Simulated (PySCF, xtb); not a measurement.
C3H6BFO, SMILES C=CB(F)CO. Other conformers were not sampled.

Harmonic wavenumbers (cm⁻¹) from GFN2-xTB in xtb at its own minimum, in rising order: 73, 80, 138, 233, 258, 324, 408, 498, 524, 694, 785, 939, 1012, 1039, 1042, 1115, 1138, 1237, 1288, 1299, 1332, 1407, 1440, 1644, 2827, 2942, 3042, 3083, 3112, 3570.

Q: What does ωB97X-D3(BJ)/def2-SVP run with PySCF 2.14.0 give at its own minimum? (An estimate is asked for; the answer gives what the named calculation found.)

A: 90, 98, 160, 249, 294, 384, 432, 518, 556, 714, 869, 1020, 1042, 1072, 1096, 1155, 1177, 1283, 1319, 1375, 1420, 1442, 1446, 1719, 3010, 3087, 3154, 3193, 3252, 3894. Paired by order, the mean absolute difference is 67 cm⁻¹ and the zero-point energies are 55.1 and 57.9 kcal/mol.
